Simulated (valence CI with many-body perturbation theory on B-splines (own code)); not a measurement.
# Forbidden lines of No LII

Method: valence CI with perturbative core correlation (CI+MBPT): five valence electrons over a frozen Dirac-Fock core [Kr] 4d10, radial functions for each j: 7 s, 7 p, 7 d, 7 f, 4 g, 2 h, with the one-electron correlation potential Σ1, the two-electron term Σ2, the three-electron term Σ3, Breit, model QED; selected CI, second order for the rest, scaled by the run's own slope (own B-spline code, finite nucleus).

The last digits are not significant, and no measured levels were compared; by estimate large intervals hold to a few tenths of a per cent, small ones and those within an open d or f shell to about a per cent. Among the levels kept, up to 510 cm⁻¹ of a level comes from second order outside the variational space, and about a tenth of that is noise between levels of different J, which matters for small intervals. Only levels of the ground parity were solved; by the run's estimate the other parity begins above the list, which can be wrong where configurations are misplaced.

Lines 1 to 50 of 120 in falling wavelength, among levels below 517080 cm⁻¹, chosen from the decays that carry over 1 % of a level's rate. Wavelengths and rates use the calculated energies. Weak lines are less certain than strong ones. Lines between different terms over intervals too small for the method are left out, as are lines whose strength nearly cancels. Branching is blank where the lifetime is uncertain.

Levels are named by their leading jj configuration (3d3/2^4 stands for four electrons in 3d with j = 3/2), which in mixed levels can hold well under half, so a name can repeat and another be missing. Letters in brackets count levels of one name in rising energy.

```
λ vac (Å)                         Upper                         Lower  Type   A (s⁻¹)  Branch %
    78030      (4f5/2^3 4f7/2^2) J=21/2      (4f5/2^3 4f7/2^2) J=19/2    M1  1.77e-02     100.0
    17290        (4f5/2^4 4f7/2) J=13/2    (4f5/2^4 4f7/2) J=11/2 [a]    M1  2.62e+00       1.7
    10290  (4f5/2^3 4f7/2^2) J=17/2 [b]  (4f5/2^3 4f7/2^2) J=15/2 [b]    M1  8.01e+00       5.5
     7690    (4f5/2^4 4f7/2) J=11/2 [a]     (4f5/2^4 4f7/2) J=9/2 [a]    M1  3.80e+01     100.0
     5893         (4f5/2^4 4f7/2) J=1/2     (4f5/2^4 4f7/2) J=3/2 [a]    M1  2.30e+02      93.6
     4696     (4f5/2^4 4f7/2) J=3/2 [b]     (4f5/2^4 4f7/2) J=5/2 [b]    M1  9.61e+01       1.9
     4243     (4f5/2^4 4f7/2) J=9/2 [b]     (4f5/2^4 4f7/2) J=7/2 [b]    M1  2.33e+02       5.6
     3937        (4f5/2^4 4f7/2) J=13/2        (4f5/2^4 4f7/2) J=15/2    M1  1.49e+02      98.3
     3495    (4f5/2^4 4f7/2) J=11/2 [b]     (4f5/2^4 4f7/2) J=9/2 [b]    M1  2.51e+02      11.3
     3296      (4f5/2^3 4f7/2^2) J=19/2  (4f5/2^3 4f7/2^2) J=17/2 [a]    M1  3.84e+02      99.0
     2672  (4f5/2^3 4f7/2^2) J=17/2 [b]  (4f5/2^3 4f7/2^2) J=17/2 [a]    M1  1.39e+01       9.6
     2412     (4f5/2^4 4f7/2) J=5/2 [b]     (4f5/2^4 4f7/2) J=7/2 [b]    M1  6.96e+02       2.4
     2347   (4f5/2^3 4f7/2^2) J=7/2 [b]   (4f5/2^3 4f7/2^2) J=5/2 [a]    M1  1.49e+03       1.2
     2343     (4f5/2^4 4f7/2) J=9/2 [b]    (4f5/2^4 4f7/2) J=11/2 [a]    M1  3.00e+02       7.2
     1936     (4f5/2^4 4f7/2) J=9/2 [a]     (4f5/2^4 4f7/2) J=7/2 [a]    M1  3.29e+03      99.7
     1843  (4f5/2^3 4f7/2^2) J=17/2 [b]  (4f5/2^3 4f7/2^2) J=15/2 [a]    M1  1.26e+01       8.7
     1796     (4f5/2^4 4f7/2) J=9/2 [b]     (4f5/2^4 4f7/2) J=9/2 [a]    M1  3.92e+02       9.4
     1760  (4f5/2^3 4f7/2^2) J=13/2 [c]  (4f5/2^3 4f7/2^2) J=11/2 [a]    M1  1.54e+03       2.5
     1535   (4f5/2^3 4f7/2^2) J=9/2 [c]   (4f5/2^3 4f7/2^2) J=9/2 [a]    M1  1.67e+03       1.8
     1526    (4f5/2^4 4f7/2) J=11/2 [b]        (4f5/2^4 4f7/2) J=13/2    M1  1.07e+03      48.1
     1431   (4f5/2^3 4f7/2^2) J=5/2 [c]   (4f5/2^3 4f7/2^2) J=3/2 [a]    M1  3.75e+03       4.7
     1405     (4f5/2^4 4f7/2) J=7/2 [b]     (4f5/2^4 4f7/2) J=5/2 [a]    M1  6.64e+03      43.0
     1402    (4f5/2^4 4f7/2) J=11/2 [b]    (4f5/2^4 4f7/2) J=11/2 [a]    M1  4.38e+02      19.7
     1194     (4f5/2^4 4f7/2) J=7/2 [b]     (4f5/2^4 4f7/2) J=7/2 [a]    M1  3.71e+03      24.0
     1186    (4f5/2^4 4f7/2) J=11/2 [b]     (4f5/2^4 4f7/2) J=9/2 [a]    M1  4.64e+02      20.9
     1168  (4f5/2^3 4f7/2^2) J=15/2 [c]  (4f5/2^3 4f7/2^2) J=15/2 [a]    M1  2.04e+03       5.5
     1145   (4f5/2^3 4f7/2^2) J=9/2 [d]   (4f5/2^3 4f7/2^2) J=9/2 [a]    M1  2.48e+03       1.6
     1076  (4f5/2^3 4f7/2^2) J=13/2 [a]    (4f5/2^4 4f7/2) J=11/2 [b]    M1  1.82e+03       1.2
    952.9     (4f5/2^4 4f7/2) J=5/2 [b]     (4f5/2^4 4f7/2) J=3/2 [a]    M1  4.87e+03      16.9
    931.6     (4f5/2^4 4f7/2) J=9/2 [b]     (4f5/2^4 4f7/2) J=7/2 [a]    M1  3.26e+03      77.9
    915.2     (4f5/2^4 4f7/2) J=3/2 [b]         (4f5/2^4 4f7/2) J=1/2    M1  5.45e+02      10.8
    907.4     (4f5/2^4 4f7/2) J=7/2 [c]     (4f5/2^4 4f7/2) J=5/2 [b]    M1  4.21e+03      17.6
    887.7     (4f5/2^4 4f7/2) J=5/2 [b]     (4f5/2^4 4f7/2) J=5/2 [a]    M1  3.38e+03      11.7
    871.8  (4f5/2^3 4f7/2^2) J=11/2 [a]     (4f5/2^4 4f7/2) J=9/2 [b]    M1  4.38e+03       2.5
    832.6   (4f5/2^3 4f7/2^2) J=3/2 [b]     (4f5/2^4 4f7/2) J=3/2 [b]    M1  1.22e+04      10.4
    831.9   (4f5/2^3 4f7/2^2) J=9/2 [b]    (4f5/2^4 4f7/2) J=11/2 [b]    M1  6.11e+03       4.4
    811.2   (4f5/2^3 4f7/2^2) J=5/2 [b]     (4f5/2^4 4f7/2) J=5/2 [b]    M1  8.53e+03       3.7
    798.5     (4f5/2^4 4f7/2) J=5/2 [b]     (4f5/2^4 4f7/2) J=7/2 [a]    M1  2.87e+03      10.0
    792.2     (4f5/2^4 4f7/2) J=3/2 [b]     (4f5/2^4 4f7/2) J=3/2 [a]    M1  7.43e+02      14.8
    780.6     (4f5/2^4 4f7/2) J=7/2 [c]     (4f5/2^4 4f7/2) J=9/2 [b]    M1  3.57e+03      14.9
    746.6     (4f5/2^4 4f7/2) J=3/2 [b]     (4f5/2^4 4f7/2) J=5/2 [a]    M1  5.87e+02      11.7
    732.8  (4f5/2^3 4f7/2^2) J=11/2 [b]    (4f5/2^4 4f7/2) J=11/2 [b]    M1  1.20e+03          
    716.3   (4f5/2^3 4f7/2^2) J=7/2 [a]     (4f5/2^4 4f7/2) J=7/2 [b]    M1  2.62e+04       9.2
    707.2   (4f5/2^3 4f7/2^2) J=3/2 [b]     (4f5/2^4 4f7/2) J=5/2 [b]    M1  2.08e+04      17.8
    691.8   (4f5/2^3 4f7/2^2) J=7/2 [b]     (4f5/2^4 4f7/2) J=9/2 [b]    M1  1.69e+03       1.3
    678.2  (4f5/2^3 4f7/2^2) J=15/2 [a]        (4f5/2^4 4f7/2) J=13/2    M1  1.83e+04      11.3
    671.9   (4f5/2^3 4f7/2^2) J=9/2 [b]     (4f5/2^4 4f7/2) J=9/2 [b]    M1  5.20e+04      37.2
    670.8   (4f5/2^3 4f7/2^2) J=9/2 [a]     (4f5/2^4 4f7/2) J=9/2 [a]    M1  2.94e+04       8.4
    658.3  (4f5/2^3 4f7/2^2) J=11/2 [c]    (4f5/2^4 4f7/2) J=11/2 [b]    M1  8.71e+04          
    657.4   (4f5/2^3 4f7/2^2) J=9/2 [d]    (4f5/2^4 4f7/2) J=11/2 [b]    M1  9.32e+03       6.1
```

The run behind this took 7 min on one thread of Intel Xeon at 2.3 GHz. The host was shared with other jobs, which can slow a run.
